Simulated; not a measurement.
Reactions of C2H8AsN (`CN[AsH]C`).

Computed with an electronic-structure code on PBE0-D4/def2-TZVP structures; ΔE is electronic, products minus reactants. CCSD(T)/CBS adds triple-zeta CCSD(T) − MP2 to the extrapolated MP2 energy (def2 sets, frozen cores). This one scheme is used for every species. Functionals use def2-TZVPP. No spin–orbit coupling; open shells (•) take unrestricted orbitals. For As outer-core shells are correlated without core-valence functions, which leaves a few kJ/mol of doubt a bond. Scalar relativity is left out up to krypton. Each species was taken in one conformer, which may not be the lowest. Close contacts that the SMILES don't draw, and that count in the energies: O···B 1.81 Å in `BC(O)(F)Cl`; Cl···B 2.08 Å in `BC(C)(F)Cl`.

| reaction | r2SCAN-D4 (eV) | CCSD/CBS(def2) (eV) | ωB97M-V (eV) | CCSD(T)/CBS(def2) (eV) |
| --- | --- | --- | --- | --- |
| `CN[AsH]C` + `C[SiH3]` → `C[AsH]C[SiH3]` + CH₃NH₂ | 0.03 | -0.01 | 0.03 | -0.02 |
| `CN[AsH]C` + `CBF` → `C[AsH]C` + `CNBF` | -1.35 | -1.34 | -1.33 | -1.34 |
| `CN[AsH]C` + `CCNC` → `CC[AsH]C` + `CNNC` | 0.88 | 0.93 | 0.90 | 0.91 |
| `CN[AsH]C` → `C[AsH]`• + `C[NH]`• | 2.59 | 2.80 | 2.82 | 2.93 |
| `CN[AsH]C` + `B[SiH2]CN` → `B[SiH2][AsH]C` + `CNCN` | -0.43 | -0.34 | -0.33 | -0.36 |
| `CN[AsH]C` + `N[SiH3]` → `C[AsH]N[SiH3]` + CH₃NH₂ | -0.07 | -0.09 | -0.08 | -0.09 |
| `CN[AsH]C` + `F[BH][AlH2]` → `C[AsH][AlH2]` + `CNBF` | -2.85 | -2.76 | -2.78 | -2.76 |
| `CN[AsH]C` + `BC(O)(F)Cl` → `CN[AsH]O` + `BC(C)(F)Cl` | -0.99 | -0.93 | -0.93 | -0.96 |
| `CN[AsH]C` + CH₄ → `C[AsH]C` + CH₃NH₂ | 0.10 | 0.06 | 0.09 | 0.07 |
| `CN[AsH]C` + H₂O → `CN[AsH]O` + CH₄ | -0.49 | -0.37 | -0.46 | -0.38 |

Largest T1 diagnostic: 0.014, for `F[BH][AlH2]`.

Wall-clock times of runs on species here (3 to 13 atoms): PBE0-D4/def2-TZVPP single point (24 runs), 0.2 to 6 s each; B97M-V/def2-TZVPP single point (21 runs), 0.55 to 15 s each; PBE0-D4/def2-TZVP relaxation (24 runs), 0.8 s to 1.7 min each; PBE0-D4/def2-TZVP vibrational analysis (21 runs), 0.8 s to 3.7 min each. They ran on 2 to 4 threads of various AMD EPYC, Arm Neoverse and Intel Xeon processors (where recorded). Some hosts were shared, and the program was a development build.
